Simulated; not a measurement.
Reactions of C₈H₁₅N, SMILES `CCCCCCCC#N`.

Computed with an electronic-structure code on PBE0-D4/def2-TZVP structures; ΔE is electronic, products minus reactants. CBS: MP2 limit from def2 TZ/QZ plus the TZ coupled-cluster correction, frozen cores. This one scheme is used for every species. One conformer a species, not always the lowest.

**Question.** Order these by ΔE at CCSD(T)/CBS, lowest first. (An estimate is asked.)
A. `CCCCCCCC#N` + H₂O → `CCCCCCCO` + `C#N`
B. `CCCCCCCC#N` + `CCC` → `CCCC(C)C` + `CCCCC#N`
C. `CCCCCCCC#N` + `C=CCCC` → `C=CCCCCCCCC` + `CCC#N`

**Answer.** B (-0.06 eV), C (+0.17 eV), A (+0.90 eV).

Largest T1 diagnostic: 0.014, for `C#N`.

Wall times of runs on species here: PBE0-D4/def2-TZVP vibrational analysis (5 runs), 0.8 s to 1.8 min each. They ran on 2 to 4 threads of AMD EPYC 7R13 or Arm Neoverse V1 (where recorded), plus one NVIDIA H100 GPU for one of the runs. Some shared hosts and GPUs; development build.
